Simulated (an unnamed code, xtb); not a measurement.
Ranking isomers of C4H4N2OS

10 gas-phase structures of C4H4N2OS, from a drawn sample of its isomers (lower ones may exist). Each was relaxed with GFN2-xTB; where two conformers were screened, the lower at r2SCAN-D4/def2-SVP is listed:

A. `Cc1nnc(C=O)s1`, a singlet
B. `C=COc1cnsn1`, a singlet
C. `CC(=O)c1nncs1`, a singlet
D. `CC(=O)c1cnsn1`, a singlet
E. `CC(=O)c1ncsn1`, a singlet
F. `C=Nc1ncoc1S`, a singlet
G. `NC(=S)c1cnco1`, a singlet
H. `CC(=O)c1csnn1`, a singlet
I. `CC(=O)c1ncns1`, a singlet
J. `C=COc1ncns1`, a singlet

Make a reasoned guess at their ranking by r2SCAN-D4/def2-SVP single-point energy.

Calculated order at r2SCAN-D4/def2-SVP: G (0.0), I (4.9), E (8.4), D (11.1), C (18.0), A (19.9), H (24.7), F (24.9), J (27.6), B (34.2) kcal/mol. Less than 1 kcal/mol parts H and F, so the order within that pair means little. CCSD(T)/def2-SVP + ΔMP2/def2-TZVPP after further relaxation puts I lowest instead.

Energies above the lowest of each column, in kcal/mol; the last columns are at PBE-D3(BJ)/def2-SVP geometries and were run for some of them only (a dash: not run or not comparable):

```json
{"structure": "G", "GFN2-xTB": "0.0", "HF/STO-3G": "15.0", "r2SCAN-D4/def2-SVP": "0.0", "PBE-D3(BJ)/def2-SVP": "0.0", "CCSD(T)/def2-SVP + ΔMP2/def2-TZVPP": "4.3"}
{"structure": "I", "GFN2-xTB": "3.4", "HF/STO-3G": "0.0", "r2SCAN-D4/def2-SVP": "4.9", "PBE-D3(BJ)/def2-SVP": "3.2", "CCSD(T)/def2-SVP + ΔMP2/def2-TZVPP": "0.0"}
{"structure": "E", "GFN2-xTB": "6.5", "HF/STO-3G": "0.7", "r2SCAN-D4/def2-SVP": "8.4", "PBE-D3(BJ)/def2-SVP": "6.6", "CCSD(T)/def2-SVP + ΔMP2/def2-TZVPP": "2.9"}
{"structure": "D", "GFN2-xTB": "6.9", "HF/STO-3G": "5.0", "r2SCAN-D4/def2-SVP": "11.1", "PBE-D3(BJ)/def2-SVP": "8.7", "CCSD(T)/def2-SVP + ΔMP2/def2-TZVPP": "2.8"}
{"structure": "C", "GFN2-xTB": "17.2", "HF/STO-3G": "7.1", "r2SCAN-D4/def2-SVP": "18.0", "PBE-D3(BJ)/def2-SVP": "15.5", "CCSD(T)/def2-SVP + ΔMP2/def2-TZVPP": "–"}
{"structure": "A", "GFN2-xTB": "20.0", "HF/STO-3G": "8.9", "r2SCAN-D4/def2-SVP": "19.9", "PBE-D3(BJ)/def2-SVP": "17.3", "CCSD(T)/def2-SVP + ΔMP2/def2-TZVPP": "–"}
{"structure": "H", "GFN2-xTB": "20.8", "HF/STO-3G": "13.0", "r2SCAN-D4/def2-SVP": "24.7", "PBE-D3(BJ)/def2-SVP": "–", "CCSD(T)/def2-SVP + ΔMP2/def2-TZVPP": "–"}
{"structure": "F", "GFN2-xTB": "12.3", "HF/STO-3G": "13.0", "r2SCAN-D4/def2-SVP": "24.9", "PBE-D3(BJ)/def2-SVP": "–", "CCSD(T)/def2-SVP + ΔMP2/def2-TZVPP": "–"}
{"structure": "J", "GFN2-xTB": "9.9", "HF/STO-3G": "15.8", "r2SCAN-D4/def2-SVP": "27.6", "PBE-D3(BJ)/def2-SVP": "–", "CCSD(T)/def2-SVP + ΔMP2/def2-TZVPP": "–"}
{"structure": "B", "GFN2-xTB": "14.4", "HF/STO-3G": "24.2", "r2SCAN-D4/def2-SVP": "34.2", "PBE-D3(BJ)/def2-SVP": "–", "CCSD(T)/def2-SVP + ΔMP2/def2-TZVPP": "–"}
```

CCSD(T)/def2-SVP + ΔMP2/def2-TZVPP puts I lowest of those it was run on; GFN2-xTB picks G, r2SCAN-D4/def2-SVP picks G, PBE-D3(BJ)/def2-SVP picks G. CCSD(T)/def2-SVP + ΔMP2/def2-TZVPP orders those it was run on as I (0.0), D (2.8), E (2.9), G (4.3) kcal/mol. Less than 1 kcal/mol parts D and E, so the order within that pair means little. Flexible structures stand in one conformer each, not always the lowest. Frequencies (GFN2-xTB) were run for D, E, G, I alone. The ΔMP2 step shifts differences by up to 6.6 kcal/mol, which makes them less sure. ΔMP2 is the change of the MP2 energy from the smaller to the larger basis.

Over these structures GFN2-xTB departs from r2SCAN-D4/def2-SVP by 6.3 kcal/mol on average once a common shift is removed. The r2SCAN-D4/def2-SVP energy: about 1.9 s on a shared host (unnamed code).

Hardware for the timed runs behind this: 4 threads of Arm Neoverse V1. The machines were shared with other jobs. The unnamed code was a development build.
